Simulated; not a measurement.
The gradient vanishes at this geometry of SiH5.

```xyz
6

Si     0.0000     0.0000     0.0001
H      0.0000     0.0000     1.5266
H      1.3220     0.0000    -0.7632
H      0.0000     1.6777    -0.0001
H     -1.3220     0.0000    -0.7632
H      0.0000    -1.6777    -0.0001
```
Charge 0, spin multiplicity 2.

**Question.** A frequency calculation with frozen-core CCSD(T)/6-31G, unrestricted follows. What does it show?

**Answer.** First-order saddle, 847i cm⁻¹. Modes (cm⁻¹): 847i, 394, 394, 797, 797, 921, 921, 1241, 1278, 1996, 2051, 2051. The lowest imaginary mode moves mainly H2, H3, H5, H4, H6. Stepping along it and relaxing lowers the energy by 21.6 kcal/mol: it ends as separated H4Si + H (closest contact H3···H6 3.9 Å), SMILES [H].[SiH4], and the point group is then C3v (shallow minimum of a very loose contact (lowest mode 35 cm⁻¹)). At the final point <S²> of the reference = 0.75. At the end point: Which piece holds the spin is not read from the run. At the end point: Distances between the pieces and their soft modes are only loosely converged.
